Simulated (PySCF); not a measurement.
Molecule: SMILES COP(=O)(OC)OC, C₃H₉O₄P.

Structure with atom numbers: `[CH3:1][O:2][P:3](=[O:4])([O:5][CH3:6])[O:7][CH3:8]`; H(Xn) means a hydrogen on atom n.

Geometry PBE0-D3(BJ)/def2-SVP throughout; GIAO in PySCF 2.14, gas phase, one conformer, non-relativistic; equivalent atoms averaged; functional PBE0.

**Question.** How do the absolute shieldings σ depend on the basis set? (ppm; last column core-seconds on 1 thread of an Arm Neoverse V1, shared host)

**Answer.** 
| basis set | functions | C1/C6/C8 | O4 | O2/O5/O7 | P3 | H(C1)/H(C6)/H(C8) | core-s |
| --- | --- | --- | --- | --- | --- | --- | --- |
| pcSseg-0 | 94 | 138.6 | 220.6 | 289.0 | 287.5 | 28.93 | 11 |
| cc-pVDZ | 161 | 147.0 | 229.7 | 269.2 | 385.9 | 27.78 | 26 |
| def2-SVP | 161 | 144.8 | 229.7 | 271.9 | 386.9 | 27.92 | 23 |
| aug-cc-pVDZ | 269 | 145.4 | 229.0 | 267.2 | 369.2 | 27.66 | 65 |
| def2-TZVP | 308 | 134.0 | 208.5 | 252.9 | 282.1 | 27.87 | 87 |

**Question.** Which nucleus moves most, in ppm?

**Answer.** P3 (phosphorus bonded to 4 O): from 282.1 ppm with def2-TZVP to 386.9 ppm with def2-SVP. The smallest spread is 1.27 ppm, at H(C1)/H(C6)/H(C8). Proton shifts span only some 12 ppm, so a few tenths of a ppm matter as much there as several ppm in carbon.

**Question.** Taking the largest basis, def2-TZVP (308 functions), as the yardstick, rank the others by their worst heavy-atom deviation.

**Answer.** pcSseg-0 36.1 ppm (94 functions), aug-cc-pVDZ 87.1 ppm (269 functions), cc-pVDZ 103.8 ppm (161 functions), def2-SVP 104.8 ppm (161 functions).

A small basis that lands close on one nucleus may do so by chance; judge by the trend and by all nuclei.
